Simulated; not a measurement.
Values are calculated unless marked as measured or tabulated.
All-electron atom: Bk3.875+ in [Hg] 5f8 6p5.125 (fractional occupations, a model configuration). Code: a radial shooting solver on a logarithmic mesh with Libxc functionals. Model: Dirac Kohn-Sham, BLYP, spin-unpolarised, spherical densities, finite nucleus; open shells are shared between the two j in proportion to 2j + 1; Fermi nuclear charge, rms radius 5.82 fm (estimated from 0.836 A^(1/3) + 0.57 fm).

Normalised radial functions P(r) = r R(r) (large component), r in bohr:

r            6p1/2
0.0008015   0.0126
0.001244    0.0186
0.001932    0.0277
0.003       0.0421
0.004658    0.0647
0.007176    0.0979
0.01114     0.1427
0.0173      0.1852
0.02686     0.1821
0.04171     0.0640
0.06476    -0.1660
0.1006     -0.2503
0.1561      0.1063
0.2424      0.3557
0.3764     -0.2445
0.5798     -0.4586
0.9003      0.5303
1.398       0.9832
2.17        0.4640
3.37        0.0694
5.233       0.0021

6p1/2: eigenvalue -71.817 eV, 4 radial nodes at r = 0.0477, 0.142, 0.328, 0.732 bohr, <r> = 1.44 bohr, 90 % of the charge inside 2.06 bohr.

Cost: the calculation behind this needed 0.16 s (wall time) on one thread (processor not recorded).
